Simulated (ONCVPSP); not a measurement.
**Pseudopotential generation for As: ONCV, PBEsol, scalar-relativistic.**

Input for ONCVPSP 4.0.1:

```
# ATOM AND REFERENCE CONFIGURATION
# atsym  z   nc   nv     iexc    psfile
  As 33.00    5    3  -116133      upf
#
#   n    l    f
    1    0    2.00
    2    0    2.00
    2    1    6.00
    3    0    2.00
    3    1    6.00
    3    2   10.00
    4    0    2.00
    4    1    2.75
#
# PSEUDOPOTENTIAL AND OPTIMIZATION
# lmax
    2
#
#   l,   rc,      ep,       ncon, nbas, qcut
    0    1.20    0.00    4    7    6.50
    1    2.05    0.00    4    8    4.00
    2    1.20    0.00    5   10   10.80
#
# LOCAL POTENTIAL
# lloc, lpopt,  rc(5),   dvloc0
    4    3    1.00    0.00
#
# VANDERBILT-KLEINMAN-BYLANDER PROJECTORs
# l, nproj, debl
    0    2    1.60
    1    2    0.90
    2    2    1.60
#
# MODEL CORE CHARGE
# icmod, fcfact, rcfact
    3    4.00    1.20
#
# LOG DERIVATIVE ANALYSIS
# epsh1, epsh2, depsh
   -3.00    5.00    0.02
#
# OUTPUT GRID
# rlmax, drl
    6.00    0.01
#
# TEST CONFIGURATIONS
# ncnf
    4
# nvcnf
#   n    l    f
    3
    3    2   10.00
    4    0    2.00
    4    1    3.00
#
    3
    3    2   10.00
    4    0    2.00
    4    1    2.00
#
    3
    3    2   10.00
    4    0    2.00
    4    1    1.00
#
    3
    3    2   10.00
    4    0    0.00
    4    1    5.00
#
```

Command:

```bash
oncvpsp.x < As.dat > As.out
```

Output (shortened: citation, most of the input echo, consistency checks and plot data are left out):

```
ONCVPSP  (Optimized Norm-Conservinng Vanderbilt PSeudopotential)
scalar-relativistic version 4.0.1

#   n    l    f        energy (Ha)
    1    0    2.00    -4.3041967E+02
    2    0    2.00    -5.4676091E+01
    2    1    6.00    -4.7967000E+01
    3    0    2.00    -7.0615011E+00
    3    1    6.00    -4.9873970E+00
    3    2   10.00    -1.5760733E+00
    4    0    2.00    -6.0927823E-01
    4    1    2.75    -2.6093818E-01

Reference configufation results
  iterations    22
  all-electron total energy (Ha)   -2.25915022D+03

Begin loop to  construct optimized pseudo wave functions
and semi-local pseudopoentials for all angular momenta

   Wellstate for l =  0  n =  5
     eigenvalue =   0.9907
     asymptotic potential =   1.4907
     half-point radius =  2.9053

Calculating optimized projector #   1

 for l=   0

    Fraction of norm inside rc  0.126413
    Optimizing pswf for qcut=   6.51 a_B^-1,  ecut=  21.20 Ha

optimize: ERROR ps0norm > uunorm, code will stop
```

The run stopped because the continuity conditions at rc already need more norm inside rc than the all-electron wave has, so norm conservation cannot be met.

The run took about 0.35 s on one core of a shared server CPU.
